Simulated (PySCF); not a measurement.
## Substituent chemical shifts

Parent skeleton `[CH2:1]=[CH:2][O:3][SiH:4]([OH:5])[SiH3:6]`; one hydrogen on atom 4 is replaced by X. Hydrogens on one atom are averaged.

- GIAO PBE0/pcSseg-1 shieldings
- geometry from GFN2-xTB
- code: PySCF 2.14.0 with density-fitted response routines
- relativity neglected, one averaged value for each set of equivalent atoms, single conformer, gas phase

Chemical shifts δ = σref − σ; $^{13}$C (σ = 186.93 ppm) and $^{29}$Si (σ = 349.16 ppm) and $^{1}$H (σ = 31.72 ppm) vs TMS; $^{17}$O (σ = 336.08 ppm) against H2O, all at this level.

(1) Order these by the shift of O5, most shielded first.
A. X = OCOCH3
B. X = C2H5
C. X = CH2CN
D. X = CHO

(2) Order these by the shift of C2, most shielded first.
A. X = CHO
B. X = isopropenyl
C. X = OCOCH3

(3) Order these by the shift of H(C1), most shielded first.
A. X = CH2SiH3
B. X = CH2CN
C. X = C2H5

Results:

(1) B (45.1 ppm), D (47.5 ppm), C (65.8 ppm), A (68.8 ppm).

(2) C (149.9 ppm), B (151.8 ppm), A (154.7 ppm).

(3) C (4.11 ppm), A (4.51 ppm), B (4.73 ppm).

Experimental scales use liquid or dissolved standards, which lie at an offset from isolated H2O (liquid H2O: subtract about 36 ppm).

Time and hardware: 6 timed runs behind this (PBE0/pcSseg-1 NMR shielding; inputs of 16 to 21 atoms) needed 28 to 92 s of wall time each (median 74 s), on one thread of Arm Neoverse N1 or Arm Neoverse V1. The hosts were shared with other jobs, which can slow a run.
